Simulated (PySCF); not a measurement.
ClIn (SMILES [Cl][In]), singlet, at a GFN2-xTB geometry (such geometries of metal compounds can be far from the true shape) (core potentials on In).

The PySCF input:
```python
from pyscf import gto, scf, dft

mol = gto.M(
    atom='''
In   -0.000000   -0.000000   -0.614930
Cl    0.000000    0.000000    1.772445
''',
    basis='def2-svp',
    ecp={'In': 'def2-svp'},
    charge=0,
    spin=0,
    verbose=4,
)

mf = dft.RKS(mol)
mf.xc = 'b3lyp5'
mf.grids.atom_grid = (99, 590)
mf.grids.prune = None
mf.kernel()
```

Q: Estimate the nuclear repulsion energy that B3LYP5/def2-SVP (PySCF) returns for this input.

A: 79.1314 Eh

Q: Estimate the dipole moment that B3LYP5/def2-SVP returns for this input.

A: 2.78 D

Q: Predict the number of basis functions from B3LYP5/def2-SVP.

A: 44

Q: Predict the Mulliken (on the basis functions themselves) charges in atom order from B3LYP5/def2-SVP.

A: In1 0.35, Cl2 -0.35

Q: What is the computed HOMO-LUMO gap (B3LYP5/def2-SVP)?

A: 5.06 eV
